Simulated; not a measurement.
Se, configuration [Ar] 3d8 4s2 4p4 4d2 (not the ground configuration). Calculated with a radial shooting solver on a logarithmic mesh with Libxc functionals: Dirac Kohn-Sham, BLYP, spin-unpolarised, spherical densities, finite nucleus; open shells are shared between the two j in proportion to 2j + 1; Fermi nuclear charge, rms radius 4.14 fm.

Normalised radial functions P(r) = r R(r) (large component), r in bohr:

| r | 5p1/2 |
|---|---|
| 0.006871 | 0.0019 |
| 0.009387 | 0.0032 |
| 0.01272 | 0.0053 |
| 0.01738 | 0.0088 |
| 0.02356 | 0.0141 |
| 0.03218 | 0.0222 |
| 0.04361 | 0.0327 |
| 0.05958 | 0.0451 |
| 0.08075 | 0.0553 |
| 0.1103 | 0.0566 |
| 0.1495 | 0.0400 |
| 0.2043 | -0.0004 |
| 0.2768 | -0.0531 |
| 0.3782 | -0.0903 |
| 0.5125 | -0.0745 |
| 0.7002 | 0.0053 |
| 0.949 | 0.1078 |
| 1.286 | 0.1664 |
| 1.757 | 0.1226 |
| 2.381 | -0.0218 |
| 3.253 | -0.2120 |
| 4.409 | -0.3579 |
| 6.023 | -0.4045 |
| 8.163 | -0.3351 |
| 11.15 | -0.1987 |
| 15.11 | -0.0823 |
| 20.65 | -0.0207 |

5p1/2 (empty): eigenvalue -1.046 eV, 3 radial nodes at r = 0.204, 0.689, 2.29 bohr, <r> = 7.13 bohr, 90 % of the charge inside 10.9 bohr.

Time and hardware: the calculation behind this took 0.18 s of wall time on one thread (processor not recorded).
